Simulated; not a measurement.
Isolated molecules relaxed with PBE0-D4/def2-TZVP; ΔE leaves out vibrations. CCSD(T)/CBS adds triple-zeta CCSD(T) − MP2 to the extrapolated MP2 energy (def2 sets, frozen cores). Functionals use def2-TZVPP. B3LYP here is the variant with VWN-RPA as its local correlation; programs differ in this. For Ge outer-core shells are correlated without core-valence functions, which leaves a few kJ/mol of doubt a bond. Scalar relativity is left out up to krypton. One conformer a species, not always the lowest.

`C[SiH2]CB(F)F` + `C[S][GeH3]` → `CSB(F)F` + `C[SiH2][CH2][GeH3]`  (redistribution)

```
             level  ΔE (kcal/mol)  difference from CCSD(T)/CBS
            PBE-D4            2.4                          0.3
         r2SCAN-D4            2.6                          0.5
           PBE0-D4            2.9                          0.8
          B3LYP-D4            3.0                          0.9
           ωB97X-V            2.8                          0.7
           ωB97M-V            3.0                          0.9
            B2PLYP            2.9                          0.8
               PBE            2.8                          0.7
            r2SCAN            2.7                          0.6
              PBE0            3.2                          1.1
             B3LYP            3.6                          1.5
     HF/def2-TZVPP            4.8                          2.7
    MP2/def2-TZVPP            1.7                         -0.4
SCS-MP2/def2-TZVPP            2.0                         -0.1
   CCSD/def2-TZVPP            2.3                          0.2
CCSD(T)/def2-TZVPP            1.9                         -0.2
     HF/def2-QZVPP            5.0                          2.9
    MP2/def2-QZVPP            1.9                         -0.2
SCS-MP2/def2-QZVPP            2.2                          0.1
      HF/CBS(def2)            5.0                          2.9
     MP2/CBS(def2)            2.0                         -0.1
    CCSD/CBS(def2)            2.6                          0.5
       CCSD(T)/CBS            2.1                            0
```

Largest T1 diagnostic among the species: 0.012.

In def2-TZVPP, CCSD(T) changes the Hartree–Fock value by −3.0 kcal/mol (the triples alone add −0.4 kcal/mol) and MP2 changes it by −3.2 kcal/mol.

CCSD(T)/CBS has its own doubt, a few kJ/mol and more with outer-core shells, so smaller differences from it don't rank the levels.

Wall times of runs on species here (8 to 14 atoms): PBE-D4/def2-TZVPP single point (4 runs), 1.7 to 5.5 s each on 2 threads, plus one NVIDIA H100 GPU for 2 of the runs; r2SCAN-D4/def2-TZVPP single point (4 runs), 2.8 to 5.5 s each on 2 threads, plus one NVIDIA H100 GPU for 2 of the runs; CCSD(T)/def2-TZVPP single point (4 runs), 2.3 to 30 s each on 2 threads, plus one NVIDIA H100 GPU for 3 of the runs; PBE0-D4/def2-TZVP vibrational analysis (2 runs), 29 to 69 s each on 2 threads, plus one NVIDIA H100 GPU for one of the runs. The processor was AMD EPYC 7R13 (where recorded). Some hosts and some GPUs were shared with other jobs. The program was a development build.
